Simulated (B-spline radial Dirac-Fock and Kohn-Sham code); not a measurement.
Level of theory: Dirac-Fock energy differences between relaxed states, corrected for Breit and QED terms; a B-spline atomic structure program. Free neutral atoms.

Q: Order these X-ray lines by photon energy, lowest first.
A. Pa Lβ6
B. Pb Lβ15
C. Yb Lβ7
D. Au Lβ6
E. Au Lβ4
F. Lu Lβ7

A: C (8879.7 eV), F (9182.2 eV), D (11151.1 eV), E (11206.7 eV), B (12595.9 eV), A (15338.7 eV).

Values without a named source are computed, but for edge energies of neutral atoms, which are taken from tables.
